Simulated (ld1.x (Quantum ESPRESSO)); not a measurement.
**Building the PAW potential for Bi (PW91, scalar-relativistic).**

ld1.x (Quantum ESPRESSO) 7.5 input, shortened:

```
&input
   title='Bi', zed=83., rel=1, dft='PW91', iswitch=3,
   config='[Xe] 4f14 5d10 6s2 6p3 6d-2'
 /
 &inputp
   pseudotype=3, lpaw=.true., tm=.true., lloc=-1, rcloc=2.05,
   nlcc=.false.,
   which_augfun='PSQ', rmatch_augfun_nc=.true.
 /
6
6S  1  0   2.00   0.00  1.45  1.65  0.0
6S  1  0   0.00   1.90  1.45  1.65  0.0
6P  2  1   3.00   0.00  1.90  2.10  0.0
6P  2  1   0.00   0.75  1.90  2.10  0.0
6D  3  2  -2.00   0.35  2.00  2.55  0.0
6D  3  2  -2.00   1.75  2.00  2.55  0.0
 &test
   configts(1)='6s2 6p3'
 /
```

Question: Is a potential produced?

Answer: No. ld1.x (Quantum ESPRESSO) 7.5 stopped with "new_paw_hamiltonian: negative rho": the spherical valence density built from the smooth waves and the augmentation charge turned negative at some radius.

Run time: the run behind this lasted 0.78 s of wall time on one thread (processor not recorded).
